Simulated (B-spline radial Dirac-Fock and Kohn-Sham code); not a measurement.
## Isotope-shift constants of the inner levels of Cm³⁺

System: curium as Cm³⁺, [Rn] 5f7.

These are calculated numbers from an atomic code on a B-spline grid; the model is first-order field-shift and mass-shift constants from Dirac-Fock ground and hole states with a Fermi nucleus; the mass shift has no relativistic recoil terms. A binding energy shifts by δE = F·δ⟨r²⟩ + (K_N + K_S)·δ(1/M); F is taken for a change of radius at fixed skin thickness and so holds the higher radial moments.

```
     level  F (meV/fm²)
    K (1s)        -5854
   L1 (2s)        -1034
L2 (2p1/2)       -82.69
L3 (2p3/2)        34.48
   M1 (3s)       -247.2
M2 (3p1/2)       -21.98
M3 (3p3/2)        10.58
M4 (3d3/2)        9.938
M5 (3d5/2)        9.165
```

The mass shift is not given and not included below: at this Z its relativistic corrections are large. It matters little for K lines but can be comparable with the field shift of L lines.

Field shifts alone in meV from A = 246 (mass 246.0672 u, rms radius 5.8562 fm); radii from Angeli and Marinova (2013).

```
  A  mass (u)  radius (fm)      Kα1      Kα2      Kβ1   Lα1
242  242.0588       5.8285  +1906.0  +1868.0  +1898.2  -8.2
244  244.0628       5.8429   +916.3   +898.0   +912.5  -3.9
245  245.0655       5.8475        ?        ?        ?     ?
248  248.0723       5.8687   -863.0   -845.9   -859.5  +3.7
```

**Question.** What are the shifts for A = 245?

**Answer.** Kα1 +599.6 meV; Kα2 +587.7 meV; Kβ1 +597.2 meV; Lα1 -2.6 meV.
